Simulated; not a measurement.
Results of a calculation; reference values are marked as such.
All-electron atom: Pa2+ in [Rn] 5f2 7p1 (not the ground configuration). Level of theory: scalar-relativistic Kohn-Sham, BLYP, spin-unpolarised, spherical densities, finite nucleus; Fermi nuclear charge, rms radius 5.6995 fm (a radial shooting solver on a logarithmic mesh with Libxc functionals).

Normalised radial functions P(r) = r R(r), r in bohr:

```
   r/bohr * 5s, o 5f (the largest magnitude, 1.48, reaches the edge; | marks zero, & curves that meet)
0.0005521                             o *
0.0007603                             o *
 0.001047                             o  *
 0.001453                             o  *
 0.002002                             o   *
 0.002757                             o   *
 0.003796                             o    *
 0.005228                             o    *
 0.007257                             o    *
 0.009994                             o   *
  0.01376                             o*
  0.01895                           * o
   0.0261                       *     o
  0.03594                     *       o
   0.0499                       *     o
  0.06872                             |o*
  0.09463                             | o       *
   0.1303                             |   o    *
   0.1795                          *  |     o
   0.2491             *               |      o
   0.3431                      *      |    o
   0.4725                            o|               *
   0.6507                    o        |                          *
    0.896              o              |                 *
    1.244              o              |     *
    1.713                 o           |*
    2.359                     o       *
    3.249                         o   *
    4.474                            o*
     6.21                             &
    8.552                             &
    11.78                             &
```

5s: eigenvalue -309.68 eV, 4 radial nodes at r = 0.0157, 0.0646, 0.167, 0.380 bohr, <r> = 0.682 bohr, 90 % of the charge inside 0.963 bohr. 5f: eigenvalue -17.544 eV, 1 radial node at r = 0.449 bohr, <r> = 1.51 bohr, 90 % of the charge inside 2.45 bohr.

Time and hardware: the calculation behind this took 0.32 s of wall time on one thread (processor not recorded).
